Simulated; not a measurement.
Consider the isomerisation: `CC(F)[SiH2]F` → `C[SiH2]C(F)F`.

Calculated with an electronic-structure code (gas phase, PBE0-D4/def2-TZVP geometries, no zero-point term in ΔE). CCSD(T)/CBS is the MP2 limit (def2-TZVPP, def2-QZVPP) plus CCSD(T) − MP2 in def2-TZVPP, frozen cores. DFT in def2-TZVPP. One conformer a species, not always the lowest.

`CC(F)[SiH2]F`:

Z-matrix (Å, degrees):
```
C
C 1 1.511
H 1 1.093 2 110.2
H 1 1.092 2 111.1 3 -119.9
H 1 1.092 2 110.4 3 119.5
F 2 1.401 1 109.1 3 -176.5
Si 2 1.889 1 114.3 3 61.8
H 2 1.099 1 109.8 3 -60.1
F 7 1.600 2 109.2 1 49.2
H 7 1.481 2 110.8 1 168.5
H 7 1.485 2 109.2 1 -68.5
```

`C[SiH2]C(F)F`:

Z-matrix (Å, degrees):
```
C
Si 1 1.865
H 1 1.093 2 111.2
H 1 1.092 2 110.7 3 -120.0
H 1 1.092 2 110.4 3 120.2
C 2 1.921 1 109.0 3 -61.3
H 2 1.487 1 111.7 3 56.5
H 2 1.484 1 112.2 3 -179.6
F 6 1.366 2 110.8 1 -175.9
F 6 1.370 2 109.9 1 -57.6
H 6 1.098 2 114.7 1 62.8
```

```
       species  B2PLYP energy (Eh)
`CC(F)[SiH2]F`          -568.88591
`C[SiH2]C(F)F`          -568.82530
```

Problem. Work out ΔE.

Solution. ΔE = (-568.82530) − (-568.88591) = 0.06061 Eh = +159.1 kJ/mol. CCSD(T)/CBS gives +163.4 kJ/mol.

Largest T1 diagnostic among the species: 0.012.

From PBE to PBE0 (25 % exact exchange), in def2-TZVPP and without D4, ΔE moves by +6.7 kJ/mol.

Wall times of runs on species here (11 atoms): PBE0-D4/def2-TZVPP single point (2 runs), 2.1 to 2.3 s each; MP2/def2-QZVPP single point (2 runs), 16 s each; PBE0-D4/def2-TZVP relaxation (2 runs), 19 to 20 s each; CCSD(T)/def2-TZVPP single point (2 runs), 82 s to 2.2 min each. They ran on 4 threads of Arm Neoverse V2 or Intel Xeon at 2.6 GHz. The hosts were shared with other jobs. The program was a development build.
